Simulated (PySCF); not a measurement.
# $^{33}$S chemical shifts

- geometry from GFN2-xTB
- shielding tensors at PBE0/pcSseg-1 (GIAO)
- code: PySCF 2.14
- in vacuum, no relativistic terms, a single conformation, fast rotation and ring inversion assumed for equivalent nuclei

Shieldings were converted by a linear fit to measured shifts: $^{33}$S: δ = 158.28 − 0.937σ (rms 33.3 ppm, 20 shifts vs sulfate, solution or neat liquid). Occasional misses reach two or three times the rms, and more in compound classes unlike the fitted ones.

(1) Give the $^{33}$S shifts of `C=C[C@@H]1CC[C@H](C)[P@H]1=S`, `CC1=C[P@@]1(=S)C(C)(C)C`, `C=CP(=S)(C=C)CCC`, `SC1CCC1`, `C/C=C/SC`, `CP(C)(=S)C1=CCCC1`.

(2) Match the shifts 649, -243, -289, -501, -556, -642 ppm to `C=CCP1CCSCC1`, `CCC[P@@]1(=S)C=C1CC`, `CCC1=C[P@](C)(=S)CC1`, `C#C[C@@H](C)C(C)=S`, `CP(=S)(C1CC1)C1CC1`, `C=CSCC`.

Answers

(1) 
```tsv
compound	environment	δ (ppm)
C=C[C@@H]1CC[C@H](C)[P@H]1=S	sulfur bonded to P	-533
CC1=C[P@@]1(=S)C(C)(C)C	sulfur bonded to P	-565
C=CP(=S)(C=C)CCC	sulfur bonded to P	-635
SC1CCC1	thiol sulfur	-347
C/C=C/SC	sulfide sulfur	-307
CP(C)(=S)C1=CCCC1	sulfur bonded to P	-548
```

(2) 649: C#C[C@@H](C)C(C)=S (thione sulfur); -243: C=CSCC (sulfide sulfur); -289: C=CCP1CCSCC1 (sulfide sulfur); -501: CCC1=C[P@](C)(=S)CC1 (sulfur bonded to P); -556: CCC[P@@]1(=S)C=C1CC (sulfur bonded to P); -642: CP(=S)(C1CC1)C1CC1 (sulfur bonded to P).

Time and hardware: 12 timed runs behind this (PBE0/pcSseg-1 NMR shielding; inputs of 13 to 22 atoms) needed 9.9 s to 2.5 min of wall time each (median 88 s), on one thread of various Arm Neoverse and Intel Xeon processors (where recorded). Some hosts were shared with other jobs.
